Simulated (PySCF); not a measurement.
Lowest singlet excitation (eV) of eight silicon and germanium compounds: TDA-PBE beside TDA-B3LYP, computed with PySCF for isolated molecules in the bases named; differences from unrounded values. The eight are the first of their class met in an unordered collection, after screening for sound electronic states; none was chosen by its value. Each molecule has one DFT geometry for both levels.

```csv
molecule,basis,TDA-B3LYP
"CH₅FOSi₂, SMILES F[Si@H]1CO[SiH2]1",def2-SVPD,5.69
"C4H8Si2, SMILES C1C=C([SiH2]C=1)[SiH3]",def2-SVPD,4.49
"Si(F)2(H)(NHMe) (CH5F2NSi), SMILES F[SiH](NC)F",def2-SVPD,6.43
"C5H12Si, SMILES C1C[C@@H]([Si@H]1C)C",def2-SVPD,6.73
"C2H12N2Si2, SMILES CN([SiH3])[Si@@H](C)N",def2-SVPD,5.71
"ethyl(silyl)silane (C₂H₁₀Si₂), SMILES CC[SiH2][SiH3]",def2-SVPD,6.88
"CH3Cl2NSi2, SMILES Cl[Si]1(Cl)N=C[SiH2]1",def2-SVPD,3.71
"Si(F)(H)(SiH3)2 (FH7Si3), SMILES F[SiH]([SiH3])[SiH3]",def2-SVPD,5.69
```

Question: Estimate the TDA-PBE values and say how TDA-PBE differs from TDA-B3LYP over the set. (An estimate is asked for; the answer gives what the named calculation found.)

Answer: 
```tsv
molecule	TDA-PBE	difference
CH₅FOSi₂, SMILES F[Si@H]1CO[SiH2]1	5.10	-0.59
C4H8Si2, SMILES C1C=C([SiH2]C=1)[SiH3]	4.36	-0.13
Si(F)2(H)(NHMe) (CH5F2NSi), SMILES F[SiH](NC)F	5.94	-0.48
C5H12Si, SMILES C1C[C@@H]([Si@H]1C)C	6.25	-0.48
C2H12N2Si2, SMILES CN([SiH3])[Si@@H](C)N	5.05	-0.66
ethyl(silyl)silane (C₂H₁₀Si₂), SMILES CC[SiH2][SiH3]	6.50	-0.39
CH3Cl2NSi2, SMILES Cl[Si]1(Cl)N=C[SiH2]1	3.53	-0.19
Si(F)(H)(SiH3)2 (FH7Si3), SMILES F[SiH]([SiH3])[SiH3]	5.35	-0.34
```
TDA-PBE lies below TDA-B3LYP in 8 and above it in 0 of the eight; the mean signed difference is -0.41 and the largest -0.66 eV.
